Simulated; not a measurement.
An input meant for Ca₂Te₃ (charge 0, singlet).

```yaml
crystal:
  periodic: [false, false, false]
  atoms:
    - {symbol: Ca, position_ang: [-2.568043, -0.878561, -2.687741]}
    - {symbol: Ca, position_ang: [3.494760, 0.065909, 1.540733]}
    - {symbol: Te, position_ang: [-1.521910, 4.560598, 1.165184]}
    - {symbol: Te, position_ang: [3.288680, -2.872640, -4.073770]}
    - {symbol: Te, position_ang: [-2.693488, -0.875307, 4.055596]}
basis:
  gaussian: {orbitals: def2-TZVPD}
hamiltonian: {xc: {name: PBEsol}}
scf: {omitted_lower_state_checks: [starts]}
```

```sh
$ dft run in.yaml --threads 4 --pin off --events-out ev --progress --plain --max-ram 4787MiB
```

Shortened log:

```
Functional definition: PBEsol
  name "PBEsol"
  cite "Perdew et al., Phys. Rev. Lett. 100, 136406 (2008) doi:10.1103/PhysRevLett.100.136406"
  cite "Perdew, Burke & Ernzerhof, Phys. Rev. Lett. 77, 3865 (1996) doi:10.1103/PhysRevLett.77.3865"
  parent pbesol
  exchange = pbesol_x
  correlation = pbesol_c
these checks for a lower state are left out or cut short: starts
2081 factors; their error is unknown
mean field evaluation 1: about -58646.7781 eV, gradient 4.0e1 eV
mean field evaluation 2: about -57105.4506 eV, gradient 5.7e2 eV
mean field evaluation 4: about -57369.2323 eV, gradient 5.2e2 eV
mean field evaluation 8: about -58667.2835 eV, gradient 1.2e1 eV
mean field evaluation 16: about -58668.8345 eV, gradient 2.2e-3 eV
mean field -58668.83447029 eV, -2156.0398996189 hartree, gradient 3.4e-6 eV, S^2 0.000000; 0 other end points of the search recorded, 0 dependent functions left out
reference -58668.83456035 eV, -2156.0399029284 hartree; 56, 56 occupied and 193, 193 virtual orbitals, 2081 factors
Total energy: -58668.83456035 eV, -2156.0399029284 hartree
Checks for a lower state left out: starts
```

**Question.** What is wrong with this run?

**Answer.** The geometry is stretched to more than twice its size. The run converged. The result belongs to that input, not to the species as meant.

Cost: the run behind this (5 atoms in its input) took 38 s (wall time) on 4 threads of Intel Xeon at 2.5 GHz. The host was shared, so the time is rough. The program was a development build.
